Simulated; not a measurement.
Results of a calculation; reference values are marked as such.
All-electron atom: Ag V in [Kr] 4d6 5d1 (not the ground configuration). Code: a radial shooting solver on a logarithmic mesh with Libxc functionals. Model: scalar-relativistic Kohn-Sham, PBE, spin-polarised, spherical densities, point nucleus; open shells are filled with parallel spins first (spin-orbit coupling, left out, can overturn this in heavy ions).

X-ray form factor f0, the Fourier transform of the density (f0(0) = 43):

sin(theta)/lambda (1/angstrom),f0 (electrons)
0.05,42.445
0.1,40.982
0.15,39.008
0.2,36.816
0.25,34.538
0.3,32.249
0.4,27.951
0.5,24.416
0.6,21.724
0.8,18.024
1,15.250
1.25,12.193
1.5,9.672
2,6.642

Timing: the calculation behind this took 0.29 s (wall time) on one thread (processor not recorded).
